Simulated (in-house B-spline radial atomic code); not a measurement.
Whole-atom quantities along the 55-electron series, configuration 1s2 2s2 2p6 3s2 3p6 3d10 4s2 4p6 4d10 4f5/2(6) 4f7/2(3). Breit and QED terms are first order and not part of the total energy; the density at the nucleus is averaged over the nuclear charge. Computed with a B-spline radial code for spherical atoms: Dirac-Hartree-Fock, jj configuration that fills j = l - 1/2 first, finite nuclei.

```tsv
ion	Z	E/Z² (Eh)	Σ<r²> (bohr²)	n(0)/Z³ (bohr⁻³)	Lamb diamagnetic shielding (ppm)	repulsion over attraction	Breit energy (eV)	self-energy (eV)	vacuum polarisation (eV)
Tm14+	69	-2.8378	10.804	2.6793	8461.05	0.13438	359.3	291.89	-48.996
Yb15+	70	?	?	?	?	?	?	?	?
Lu16+	71	?	?	?	?	?	?	?	?
Hf17+	72	-2.8907	9.0092	2.9827	8995.56	0.12988	416.22	342.83	-60.05
Ta18+	73	-2.9081	8.5212	3.1009	9177.08	0.12839	436.58	361.36	-64.21
W19+	74	-2.9254	8.0758	3.2232	9360.39	0.1269	457.66	380.72	-68.627
Re20+	75	-2.9426	7.6674	3.3544	9545.57	0.12542	479.49	400.94	-73.322
Os21+	76	-2.9597	7.2917	3.4836	9732.66	0.12395	502.07	422.06	-78.298
Ir22+	77	-2.9767	6.9447	3.6324	9921.86	0.12249	525.43	444.11	-83.599
Pt23+	78	-2.9936	6.6234	3.7808	10113.1	0.12104	549.59	467.14	-89.219
Au24+	79	-3.0104	6.325	3.9411	10306.6	0.11961	574.56	491.19	-95.195
Hg25+	80	-3.0272	6.0473	4.105	10502.4	0.11818	600.38	516.3	-101.53
Tl26+	81	-3.0439	5.7881	4.2831	10700.6	0.11677	627.05	542.52	-108.28
Pb27+	82	-3.0606	5.5457	4.4663	10901.4	0.11537	654.61	569.9	-115.43
Bi28+	83	?	?	?	?	?	?	?	?
Po29+	84	-3.0939	5.1056	4.8592	11310.7	0.1126	712.45	628.33	-131.11
At30+	85	-3.1105	4.9053	5.0955	11519.7	0.11124	742.81	659.47	-139.74
Rn31+	86	-3.1271	4.7167	5.2662	11731.1	0.10989	774.1	691.95	-148.75
Fr32+	87	-3.1437	4.5389	5.5145	11946.2	0.10855	806.43	725.88	-158.47
Ra33+	88	-3.1604	4.3709	5.7662	12164.4	0.10722	839.79	761.33	-168.78
Ac34+	89	-3.1771	4.2121	6.0754	12386.3	0.1059	874.24	798.36	-179.86
Th35+	90	-3.1937	4.0618	6.3072	12611	0.1046	909.73	837.03	-191.41
Pa36+	91	-3.2105	3.9193	6.6758	12840.5	0.10329	946.42	877.47	-204.02
U37+	92	-3.2272	3.7841	6.9066	13072.3	0.10202	984.16	919.7	-217
```

Q: Fill in the row of Yb15+.

A: E/Z² (Eh): -2.8556; Σ<r²> (bohr²): 10.141; n(0)/Z³ (bohr⁻³): 2.7685; Lamb diamagnetic shielding (ppm): 8637.6; repulsion over attraction: 0.13288; Breit energy (eV): 377.59; self-energy (eV): 308.13; vacuum polarisation (eV): -52.453.

Q: Fill in the row of Lu16+.

A: E/Z² (Eh): -2.8732; Σ<r²> (bohr²): 9.5464; n(0)/Z³ (bohr⁻³): 2.8659; Lamb diamagnetic shielding (ppm): 8815.73; repulsion over attraction: 0.13138; Breit energy (eV): 396.56; self-energy (eV): 325.09; vacuum polarisation (eV): -56.13.

Q: Fill in the row of Bi28+.

A: E/Z² (Eh): -3.0773; Σ<r²> (bohr²): 5.3187; n(0)/Z³ (bohr⁻³): 4.6616; Lamb diamagnetic shielding (ppm): 11104.7; repulsion over attraction: 0.11398; Breit energy (eV): 683.07; self-energy (eV): 598.48; vacuum polarisation (eV): -123.04.

Q: With what power of Z does the column «vacuum polarisation (eV)» change over this range?

A: A fit of the logarithm of its size against log Z from Z = 69 to 92 has slope 5.17.

Cost: 24 timed runs behind this took 0.57 to 2.2 s of wall time each (median 0.93 s), on one thread (processor not recorded).
